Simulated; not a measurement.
Polarisability of the rutherfordium ion Rf+, [Rn] 5f14 6d1 7s2, at imaginary frequency. All-electron calculation, scalar-relativistic Kohn-Sham, LB94 model potential, spin-unpolarised, spherical densities, finite nucleus; Fermi nuclear charge, rms radius 5.95 fm (estimated from 0.836 A^(1/3) + 0.57 fm). Program: a radial shooting solver on a logarithmic mesh with Libxc functionals. Response by self-consistent Sternheimer equations with the Hartree and adiabatic LDA kernel, the relativistic mass of each level held fixed and spin-orbit coupling left out.

w (hartree),alpha1(iw) (bohr^3)
0.00266,36.46
0.0143,36.38
0.0360,35.93
0.0697,34.58
0.118,31.67
0.186,26.92
0.280,20.96
0.413,15.11
0.605,10.34
0.892,6.871
1.35,4.416
2.12,2.650
3.59,1.386
6.94,0.5524
17.5,0.1253

Static values: alpha1 = 36.46 bohr^3 (5.404 angstrom^3; uncoupled 64.66). C6 = 363.1, triple-dipole C9 = 9023 atomic units. One-pole (London) frequency 4 C6 / (3 alpha1^2) = 0.364 hartree, against 0.541 for minus the highest occupied eigenvalue.

Timing: the calculation behind this took 2 s on one thread (processor not recorded).
